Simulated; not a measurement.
adamantane-like cage (HSi)3(benzylSi)O6 (charge 0, multiplicity 1)

Calculation: PBE-D3(BJ)/def2-SVP // B3LYP-D3(BJ)/def2-SVP.

```yaml
HOMO: -5.99 eV
dipole_moment: 0.88 D
LUMO: -1.15 eV
HOMO–LUMO gap: 4.83 eV
total_energy: -51167.26 eV
```

```xyz
27

Si    -1.0756     0.5687    -0.3685
Si    -1.2373    -1.2916    -2.5433
Si    -3.5811     0.0977    -1.6795
Si    -2.4334    -1.9324    -0.0269
O     -0.3630    -0.1234    -1.7248
O     -2.5477     1.1717    -0.9149
O     -1.4819    -0.7224     0.6285
O     -3.8100    -1.1584    -0.5928
O     -1.6209    -2.4539    -1.3976
O     -2.6940    -0.5605    -2.9408
H     -0.5325    -1.8374    -3.7051
H     -4.8345     0.7154    -2.1178
H     -2.7281    -3.0141     0.9151
C      0.0129     1.8049     0.4639
C      1.2952     1.1384     0.9060
C      1.3819     0.5182     2.1613
C      2.5486    -0.1424     2.5510
C      3.6457    -0.2005     1.6870
C      3.5646     0.4039     0.4295
C      2.3971     1.0640     0.0413
H     -0.5407     2.2288     1.3168
H      0.2040     2.6255    -0.2457
H      0.5224     0.5489     2.8358
H      2.5998    -0.6158     3.5345
H      4.5590    -0.7169     1.9914
H      4.4149     0.3600    -0.2555
H      2.3348     1.5235    -0.9485
```
Charge 0, spin multiplicity 1.
